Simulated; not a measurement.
Results of a calculation; reference values are marked as such.
Q: Coulomb parameter of the 3d shell of neutral chromium in the model configuration [Ar] 3d3 4s1 4p2, as a second difference U = [E(n + 0.25) + E(n - 0.25) - 2 E(n)] / (0.25)^2 with all orbitals relaxed. "Bare": the charge of the atom changes with n. "Screened": the 4p shell takes up the change at fixed total charge, which measures U(3d,3d) + U(4p,4p) - 2 U(3d,4p). Code: a radial shooting solver on a logarithmic mesh with Libxc functionals. Model: scalar-relativistic Kohn-Sham, PBEsol, spin-unpolarised, spherical densities, point nucleus. Estimate both.

A: U(bare) = 12.223 eV, U(screened by 4p) = 5.113 eV, against the Slater integral F0(3d,3d) = 21.654 eV with frozen orbitals. The step up makes a negative ion, whose loosely bound charge lowers the bare value.

Run times: 5 timed runs behind this took 0.09 to 0.1 s of wall time each (median 0.1 s), on one thread (processor not recorded).
